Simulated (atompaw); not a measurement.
Pseudopotential generation for Ta: PAW (atompaw), PBE, scalar-relativistic.

Input for atompaw 4.2.0.5:

```
Ta 73
GGA-PBE scalarrelativistic loggrid 2001 logderivrange -8 5 326
6 6 5 4 0 0
6 0 0.5
6 1 0
5 2 3
0 0 0
c
c
c
c
v
v
c
c
c
v
v
c
c
v
c
2
2.45 2.10 1.80 2.35
n
n
y
-0.4
n
custom rrkj gramschmidtortho sinc
3 0.5 ultrasoft
1.70
2.45
2.05
2.45
2.45
1.80
PWSCFOUT
UPFDX 0.0125d0 UPFXMIN -7.d0 UPFZMESH 73.d0
END
```

Command:

```bash
atompaw < Ta.input > Ta.log
```

Resulting log (summary file):

```
Completed calculations for Ta (AE)

 Exchange-correlation type: GGA, Perdew-Burke-Ernzerhof

 Radial integration grid is logarithmic
 r0 =   9.3554737E-05 h =   6.8294958E-03   n =      2001 rmax =   8.0000000E+01

 Scalar relativistic calculation

 AEatom converged in  34 iterations
   nz     =  73.00
   delta  =       3.941229477416E-15

 All Electron Orbital energies:
  n  l      occupancy      energy
  1  0      2.0000000E+00 -4.9525946E+03
  2  0      2.0000000E+00 -8.5158272E+02
  3  0      2.0000000E+00 -1.9572163E+02
  4  0      2.0000000E+00 -4.0563821E+01
  5  0      2.0000000E+00 -6.1922311E+00
  6  0      5.0000000E-01 -1.0990058E+00
  2  1      6.0000000E+00 -7.4630440E+02
  3  1      6.0000000E+00 -1.6441399E+02
  4  1      6.0000000E+00 -3.0295784E+01
  5  1      6.0000000E+00 -3.7236961E+00
  6  1      0.0000000E+00 -6.9842059E-01
  3  2      1.0000000E+01 -1.2790818E+02
  4  2      1.0000000E+01 -1.7158268E+01
  5  2      3.0000000E+00 -1.0505977E+00
  4  3      1.4000000E+01 -2.6426131E+00

 Total energy
   Total                    :   -31208.00873757601585

 ---
 Completed calculations for Ta (SC)

 Exchange-correlation type: GGA, Perdew-Burke-Ernzerhof

 Radial integration grid is logarithmic
 r0 =   9.3554737E-05 h =   6.8294958E-03   n =      2001 rmax =   8.0000000E+01

 Scalar relativistic calculation

 SCatom converged in   4 iterations
   nz     =  73.00
   delta  =       1.049885133250E-14

 Valence Electron Orbital energies:
  n  l      occupancy      energy
   5  0      2.0000000E+00 -6.1922311E+00
   6  0      5.0000000E-01 -1.0990058E+00
   5  1      6.0000000E+00 -3.7236961E+00
   6  1      0.0000000E+00 -6.9842058E-01
   5  2      3.0000000E+00 -1.0505977E+00

 Total energy
   Total                    :   -31208.00873762938863
   Valence                  :     -725.30075073677779

 PAW parameters:
       lmax =            2
         rc =    2.4570141497412199
        irc =         1491
   rc_shape =    2.1142323065446451
    rc_vloc =    1.8068876600909891
    rc_core =    2.3583642982860913
   Vloc: Non norm-conserving form with l= 3;e=   5.0000E-01
   Projector type: RRKJ pseudization + Gram-Schmidt ortho.
   Sinc^2 compensation charge shape zeroed at   2.1142E+00

 Number of basis functions     6
 No.   n  nodes  l      Energy         Cp coeff         Occ
  1    5    4    0   -0.6192231E+01  0.1000000E+01  0.2000000E+01
  2    6    5    0   -0.1099006E+01  0.7570155E+00  0.5000000E+00
  3    5    3    1   -0.3723696E+01  0.1000000E+01  0.6000000E+01
  4    6    4    1   -0.6984206E+00  0.1065024E+01  0.0000000E+00
  5    5    2    2   -0.1050598E+01  0.1000000E+01  0.3000000E+01
  6  999    3    2   -0.4000000E+00  0.2663594E+00  0.0000000E+00

 Eigenvalues of overlap operator (in the basis of projectors):
    1        1.78729790E-02
    2        2.43197745E-01
    3        7.53592270E-01
    4        2.49021949E+00
    5        1.45659087E+01
    6        1.56856648E+02

 Orbital leakage outside PAW augmentation regions
   orb  is_core?  %out_of_sphere
   1 0    T           0.00
   2 0    T           0.00
   3 0    T           0.00
   4 0    T           0.00
   5 0    F           0.30
   6 0    F          68.94
   2 1    T           0.00
   3 1    T          -0.00
   4 1    T           0.00
   5 1    F           1.85
   6 1    F          88.25
   3 2    T           0.00
   4 2    T           0.00
   5 2    F          26.48
   4 3    T           0.11

 Summary of PAW energies
   Total valence energy     :   -725.29962270286126
   Smooth energy            :     45.16040877428218
   One center               :   -770.46003147714339
   Smooth kinetic           :     32.12840235226585
   Vloc energy              :     15.90818387542670
   Smooth exch-corr         :    -13.85664673058728
   One-center xc            :   -615.77723063015014
```

The run took about 7.5 s on one core of a shared server CPU.
